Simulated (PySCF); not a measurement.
## Two-component Hartree-Fock for Am⁹⁰⁺ (americium, charge +90)

Start: [He] 2s2 2p1; 2p3/2 filled at m_j = +3/2. Calculated with PySCF 2.14 in an even-tempered Gaussian basis (16 s from 94 bohr⁻², ratio 2.4; 14 p from 120 bohr⁻², ratio 2.4; 5 d from 390 bohr⁻², ratio 2.6; 4 f from 580 bohr⁻², ratio 2.6): generalised Hartree-Fock with the X2C-1e Hamiltonian and a Gaussian nucleus; one run each with spin-orbit coupling (SO) screened by Boettger's factors, then bare. This is a chosen level, not necessarily the ground level.

```csv
spinor shell,electrons,"ε, screened SO (eV)","ε, bare SO (eV)",weight of nominal j (bare SO),"rms radius, bare SO (bohr)"
1s1/2,2,-138248.7,-138249.4,1.000,0.0145
2s1/2,2,-34700.5,-34700.8,1.000,0.0570
2p3/2,1,-29518.8,-29495.2,1.000,0.0562
```

```csv
quantity,screened SO,bare SO
E (hartree),-14073.24170,-14072.37349
M_J,3/2,3/2
⟨J²⟩,3.750,3.750
⟨L²⟩,2.000,2.000
⟨S²⟩,0.750,0.750
```

Each row is a mean over spinors that exchange with the open shell spreads.

Breit and QED terms are absent; they matter most for the inner s and p1/2 levels.

Densities and radii are taken from the X2C orbitals without a picture-change correction, which distorts them close to the nucleus.
